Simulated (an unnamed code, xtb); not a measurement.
# C3H9NSi3: which of two isomers lies lower

Structure I: `N#C[C@@H]1[SiH2]C[SiH2][SiH2]1`, a singlet. Structure II: `N#C[SiH2]C1[SiH2]C[SiH2]1`, a singlet. Both are isolated molecules in the gas phase, relaxed with B3LYP/def2-SVP; each stands in its lowest conformer found.

Question: Estimate which is lower in electronic energy at CCSD(T)/def2-SVP + ΔMP2/def2-TZVPP, and by roughly how much.

Answer: Not settled: CCSD(T)/def2-SVP + ΔMP2/def2-TZVPP gives E(II) − E(I) = −2.8 kcal/mol, but this leans on the basis-set step: CCSD(T) alone gives +0.5 kcal/mol.

How the difference moves with the method:

```csv
level,geometry,E(II) − E(I) (kcal/mol),departure from the last row (kcal/mol),"job, with rough time for the two"
GFN2-xTB,GFN2-xTB,+19.8,+22.7,optimisation
HF/STO-3G,GFN2-xTB,+8.5,+11.4,"single point, 0.42 s"
r2SCAN-D4/def2-SVP,GFN2-xTB,+3.0,+5.9,"single point, 3.9 s"
B3LYP/def2-SVP,B3LYP/def2-SVP,+1.8,+4.6,"optimisation, 65 s"
HF/def2-SVP,B3LYP/def2-SVP,−1.4,+1.4,part of the CCSD(T) run
MP2/def2-SVP,B3LYP/def2-SVP,−0.7,+2.2,part of the CCSD(T) run
CCSD(T)/def2-SVP,B3LYP/def2-SVP,+0.5,+3.4,single point
CCSD(T)/def2-SVP + ΔMP2/def2-TZVPP,B3LYP/def2-SVP,−2.8,,"single point, 69 s"
```

As drawn, II has 2 C–Si in place of 1 C–C, 1 Si–Si. Structure I has a 5-membered ring, II a 4-membered ring.

GFN2-xTB, HF/STO-3G, r2SCAN-D4/def2-SVP, B3LYP/def2-SVP, CCSD(T)/def2-SVP put the two in the other order. The largest departure from CCSD(T)/def2-SVP + ΔMP2/def2-TZVPP is that of GFN2-xTB, 22.7 kcal/mol. The last row adds to CCSD(T) the change of the MP2 difference between the two basis sets, here −3.4 kcal/mol, a large step that makes the value less sure.

With thermal terms from frequencies at re-optimised GFN2-xTB minima (ideal gas, soft modes damped towards free rotors, one conformer each, 298.15 K, 1 atm): on the last row, ΔE + ΔZPE = −3.7, ΔH = −3.4, ΔG = −4.2 kcal/mol.

The correlated steps freeze 19 core orbitals. Mirror images aren't counted in ΔG. Codes used: unnamed code, xtb 6.7.1; the last row on 4 threads of Arm Neoverse V2 on a shared host.

Wall-clock times with 16 atoms in the input: unnamed code (10 runs), 0.2 to 34 s each. They ran on 4 threads of Arm Neoverse V2. Each time covers all that its run computed. The machines were shared, and the unnamed code was a development build.
